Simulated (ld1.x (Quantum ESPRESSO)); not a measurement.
Po: excitation energies, all-electron against TM

ld1.x (Quantum ESPRESSO) 7.5 input, shortened:

```
&input
   title='Po', zed=84., rel=1, dft='BLYP', iswitch=3,
   config='[Xe] 4f14 5d10 6s2 6p1'
 /
 &inputp
   pseudotype=2, tm=.true., lloc=-1, rcloc=1.15,
   nlcc=.false.
 /
3
6S  1  0   2.00   0.00  1.55  1.55  0.0
6P  2  1   1.00   0.00  1.60  1.60  0.0
5D  3  2  10.00   0.00  1.25  1.25  0.0
 &test
   configts(1)='5d10 6s2 6p1'
 /
```

Energies are relative to the spin-unpolarised reference configuration 5d10 6s2 6p1; without spin polarisation the order of configurations can differ from experiment.

**Question.** Give the all-electron excitation energy and the error of the potential for: 5d10 6s2 6p4; 5d10 6s2 6p3; 5d10 6s2 6p2; 5d10 6s1 6p4; 5d9 6s2 6p4; 5d10 6s1 6p5; 5d9 6s2 6p5.

**Answer.**

```csv
valence configuration,charge,ΔE all-electron (eV),error AE − PS (meV)
5d10 6s2 6p4,0,-51.487,+63
5d10 6s2 6p3,+1,-42.406,+44
5d10 6s2 6p2,+2,-25.497,+20
5d10 6s1 6p4,+1,-30.237,+30
5d9 6s2 6p4,+1,-12.002,-4.2
5d10 6s1 6p5,0,-39.990,+46
5d9 6s2 6p5,0,-22.208,+14
```

Levels in the configuration 5d10 6s2 6p4:

```tsv
level	all-electron (eV)	pseudo (eV)
5d	-32.993	-33.010
6s	-16.799	-16.828
6p	-5.483	-5.494
```

ld1.x printed “convergence not achieved” for 7 of the counted tests; their residual had stalled under 1e-8, short of the target of 1e-14.

Note: ghost states, extra bound levels that the all-electron valence spectrum of the same l lacks: s at -312.2 eV, p at -113.7 eV. A true bound ghost makes a file unfit for plane-wave use.

The run behind this needed 3.2 s on one thread (processor not recorded).
